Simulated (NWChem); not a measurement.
System: CHCl2NOSi; SMILES [Si]1(Cl)(Cl)OC=N1

Input file for NWChem:

```
start job
memory heap 200 mb stack 900 mb global 1100 mb
geometry units angstroms noautosym nocenter noautoz
  Cl    -0.018793     1.122901     1.675480
  Si    -0.076687    -0.044925     0.000000
  Cl    -0.018793     1.122901    -1.675480
  N     -1.126895    -1.483697     0.000000
  C      0.013309    -2.107233     0.000000
  O      1.148490    -1.314446     0.000000
  H      0.183171    -3.203478     0.000000
end
basis spherical
  Cl library 6-31g*
  Si library 6-31g*
  N library 6-31g*
  C library 6-31g*
  O library 6-31g*
  H library 6-31g*
end
dft
  xc b3lyp
  iterations 150
end
cosmo
  do_cosmo_smd true
  solvent meg
end
task dft energy
```

Structure relaxed at the PBE-D3(BJ)/def2-SVP level. B3LYP is NWChem's, with the RPA form of VWN correlation. Solvent: ethylene glycol.

Level: B3LYP/6-31G* with SMD (1 M gas to 1 M solution), gas-phase geometry. Reactions with the solvent are ignored.

Question: What results follow from this input? (B3LYP/6-31G* (spherical d), SMD on the gas-phase geometry.) Quantities: solvation free energy (kcal/mol); cavity-dispersion-structure term (kcal/mol); dipole in solution (D).

Answer: The solvation free energy (kcal/mol) is -2.6, the cavity-dispersion-structure term (kcal/mol) is 2.8 and the dipole in solution (D) is 1.25.
